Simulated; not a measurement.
Au3+, configuration [Kr] 4d10 4f14 5s2 5p4 5d8 6p2 (not the ground configuration). All-electron calculation, scalar-relativistic Kohn-Sham, AM05, spin-unpolarised, spherical densities, point nucleus. Program: a radial shooting solver on a logarithmic mesh with Libxc functionals.

Radial electron density D(r) = 4 pi r^2 rho(r):

r (bohr),D(r) (e/bohr)
0.003018,45.79
0.004123,63.89
0.005588,83.17
0.007634,100.4
0.01043,109.2
0.01425,106.3
0.01946,98.04
0.02659,101.4
0.03633,125.8
0.04963,147.7
0.0678,134.7
0.09262,115.2
0.1265,132.3
0.1729,125.8
0.2343,81.28
0.3201,83.21
0.4373,82.09
0.5974,42.79
0.8161,22.85
1.115,15.74
1.523,7.503
2.081,2.852
2.843,1.101
3.884,0.2537
5.306,0.01934
7.249,0.0003109

D(r) has 4 maxima, at r = 0.0112, 0.0521, 0.145, 0.376 bohr, and minima at 0.0218, 0.0934, 0.266 bohr, inside which lie 1.89, 11.04, 30.03 electrons.

Timing: the calculation behind this took 0.2 s on one thread (processor not recorded).
